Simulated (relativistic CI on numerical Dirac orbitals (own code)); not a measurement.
**Sensitivity of the levels of Cf LXVI to α and to the nuclear radius**

These numbers are calculated, not measured: Dirac-Coulomb-Breit CI, separate exchange-only KLI orbitals for each configuration, derivatives by finite differences, unscaled Slater integrals, QED left out (own radial code, finite nucleus).

Configurations in the expansion (outside the closed core [Ar] 3d10): 4s2 4p3, 4s2 4p2 4d, 4s 4p4, 4s2 4p 4d2, 4p5, 4s2 4p2 4f, 4s 4p3 4d, 4s2 4p 4f2. Levels of other configurations are missing.

With x = (α/α₀)² − 1 an excitation energy changes as ω = ω₀ + qx; K = 2q/ω₀ is the relative enhancement. Terms are leading LS components, so labels can repeat. The field-shift factor is F = δν/δ⟨r²⟩ for the transition from the lowest level.

Lowest level 4s2 4p3 2P°_3/2.

```tsv
Level	ω₀ (cm⁻¹)	q (cm⁻¹)	F (GHz/fm²)
4s2 4p2 4d 2D_3/2	1988128	140600	127
4s2 4p2 4d 2D_5/2	2788396	898500	166
4s2 4p3 4S°_3/2	3460833	5.202e+06	-3800
4s2 4p3 2D°_5/2	3524119	5.19e+06	-3800
4s2 4p3 2P°_1/2	3609644	5.2e+06	-3790
4s 4p4 4P_5/2	4869451	5.602e+06	-26000
4s2 4p2 4f 2F°_5/2	4918437	916800	233
4s 4p4 2S_1/2	5066792	5.605e+06	-25300
4s 4p4 2P_3/2	5081492	5.575e+06	-23900
4s2 4p2 4f 2F°_7/2	5162282	1.122e+06	306
4s2 4p2 4d 4F_5/2	5438877	5.336e+06	-3670
4s2 4p2 4d 4D_1/2	5450200	5.343e+06	-3710
4s2 4p2 4d 4F_3/2	5452619	5.347e+06	-4060
4s2 4p2 4d 2G_7/2	5507907	5.333e+06	-3620
4s2 4p2 4d 2D_5/2	5701881	5.348e+06	-3960
4s2 4p2 4d 2D_3/2	5738778	5.377e+06	-5890
4s2 4p2 4d 2P_1/2	5744171	5.367e+06	-4740
4s2 4p2 4d 4D_7/2	6135632	6.076e+06	-3550
4s2 4p2 4d 2G_9/2	6212789	6.07e+06	-3540
4s2 4p2 4d 2P_3/2	6231869	6.099e+06	-3800
4s2 4p2 4d 2F_5/2	6254832	6.098e+06	-3660
4s2 4p2 4d 4P_5/2	6380942	6.071e+06	-3920
4s2 4p2 4d 2F_7/2	6397719	6.089e+06	-3560
```

At this charge energies of transitions that change n are usually good to better than 1 %, and those within a shell (Δn = 0) to a few per cent.

Question: Which transition from the lowest level has the largest |K|?

Answer: 4s2 4p3 4S°_3/2 at 3460833 cm⁻¹, K = 3.01.
